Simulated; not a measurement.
Consider the silylene formation by 1,1-elimination: `O=C[SiH](O)S` → `O=CO` + `[SiH]S`.

Isolated molecules relaxed with PBE0-D4/def2-TZVP; ΔE leaves out vibrations. CCSD(T)/CBS is the MP2 limit (def2-TZVPP, def2-QZVPP) plus CCSD(T) − MP2 in def2-TZVPP, frozen cores. This one scheme is used for every species. DFT in def2-TZVPP. B3LYP here is the variant with VWN-RPA as its local correlation; programs differ in this. One conformer a species, not always the lowest.

**Question.** Is it downhill or uphill in electronic energy at CCSD(T)/CBS, and by how much? (Best estimate.)

**Answer.** The calculation gave: Uphill: ΔE = +217.6 kJ/mol.

**Question.** What do these levels give: PBE-D4, r2SCAN-D4, PBE0-D4, B3LYP-D4, ωB97X-V, ωB97M-V, B2PLYP, PBE0, SCS-MP2/def2-TZVPP, CCSD/def2-TZVPP, MP2/def2-QZVPP, HF/CBS(def2)? (Best estimate.)

**Answer.** Computed: PBE-D4 190.5, r2SCAN-D4 214.2, PBE0-D4 205.5, B3LYP-D4 201.2, ωB97X-V 217.3, ωB97M-V 205.2, B2PLYP 201.4, PBE0 197.0, SCS-MP2/def2-TZVPP 216.9, CCSD/def2-TZVPP 207.5, MP2/def2-QZVPP 230.4, HF/CBS(def2) 202.4 kJ/mol.

Largest T1 diagnostic among the species: 0.016.

In def2-TZVPP, CCSD(T) changes the Hartree–Fock value by +7.3 kJ/mol (the triples alone add −0.2 kJ/mol) and MP2 changes it by +23.8 kJ/mol. The D4 term adds +15.5 kJ/mol with B3LYP and +8.5 kJ/mol with PBE0; it sums over pairs of atoms, weighted by their polarisabilities, and B3LYP, whose exchange is more repulsive, gets the larger term. From PBE to PBE0 (25 % exact exchange), in def2-TZVPP and without D4, ΔE moves by +16.2 kJ/mol.

Wall times of runs on species here (4 to 9 atoms): PBE-D4/def2-TZVPP single point (3 runs), 1.1 to 1.6 s each on 2 to 4 threads; wB97X-V/def2-TZVPP single point (3 runs), 3.1 to 4.4 s each on 2 to 4 threads; PBE0-D4/def2-TZVP relaxation (3 runs), 8.5 to 26 s each on 2 to 4 threads; CCSD(T)/def2-QZVPP single point (2 runs), 27 s to 8 min each on 2 threads. They ran on AMD EPYC or Intel Xeon Platinum 8488C (where recorded). Some hosts were shared, so the times are rough. The program was a development build.
